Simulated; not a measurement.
Species: Pb I. Configuration: [Xe] 4f14 5d10 6s1 6p2 6d1 (not the ground configuration). Method: scalar-relativistic Kohn-Sham, PW91, spin-polarised, spherical densities, finite nucleus; open shells are filled with parallel spins first (spin-orbit coupling, left out, can overturn this in heavy ions); Fermi nuclear charge, rms radius 5.5012 fm; computed with a radial shooting solver on a logarithmic mesh with Libxc functionals.

Local quantities along the radius. ELF = 1/(1 + alpha^2) is the electron localisation function; alpha = (tau - tau_W)/tau_unif compares the Pauli kinetic energy density with that of the uniform gas (summed over spins). tau is taken from the large components.

```
   r/bohr * ELF (the largest magnitude, 0.999, reaches the edge; | marks zero)
  0.00102 |                                                      *
 0.001206 |                                                      *
 0.001427 |                                                      *
 0.001702 |                                                      *
 0.002013 |                                                      *
 0.002381 |                                                      *
 0.002817 |                                                      *
 0.003359 |                                                      *
 0.003973 |                                                      *
   0.0047 |                                                      *
 0.005604 |                                                      *
  0.00663 |                                                     *
 0.007842 |                                                     *
 0.009277 |                                                   *
  0.01106 |                                                *
  0.01309 |                                          *
  0.01548 |                                 *
  0.01831 |                       *
  0.02184 |                  *
  0.02583 |                   *
  0.03056 |                         *
  0.03614 |                                 *
   0.0431 |                                       *
  0.05099 |                                        *
  0.06031 |                                   *
  0.07192 |                         *
  0.08508 |                  *
   0.1006 |                     *
    0.119 |                               *
    0.142 |                                      *
   0.1679 |                                    *
   0.1986 |                         *
    0.235 |               *
   0.2802 |                     *
   0.3315 |                                  *
   0.3921 |                                       *
   0.4676 |                                  *
   0.5531 |                       *
   0.6543 |                *
    0.774 |                      *
   0.9229 |                                  *
    1.092 |                                    *
    1.291 |                               *
    1.528 |                       *
    1.822 |                  *
    2.155 |                   *
    2.549 |                        *
    3.016 |                           *
    3.596 |                     *
    4.254 |          *
    5.032 |   *
        6 | *
    7.098 |  *
    8.396 |  *
    9.932 |  *
    11.84 | *
    14.01 |*
    16.57 *
    19.61 *
    23.38 *
```

On this mesh the ELF has minima near r = 0.022, 0.085, 0.23, 0.65, 1.8 bohr, which separate the shells, and maxima near 0.051 (0.74), 0.14 (0.71), 0.39 (0.72), 1.1 (0.67), 3.0 (0.51).

Self-consistent cycle (total energy in hartree, residual of the potential): 1: -20872.35960, 9e+00; 2: -20877.03747, 4e+00; 3: -20877.60033, 9e-01; 4: -20877.48718, 2e-01; 5: -20877.49273, 2e-02; 6: -20877.49793, 2e-03; 7: -20877.49803, 8e-04; 8: -20877.49803, 2e-04; 9: -20877.49803, 1e-04; 10: -20877.49803, 4e-06; 11: -20877.49803, 5e-06; 12: -20877.49803, 4e-07; 13: -20877.49803, 2e-07; 14: -20877.49803, 1e-07; 15: -20877.49803, 6e-08; 16: -20877.49803, 2e-08; 17: -20877.49803, 9e-09.

Run time: the run behind this needed 0.46 s on one thread (processor not recorded).
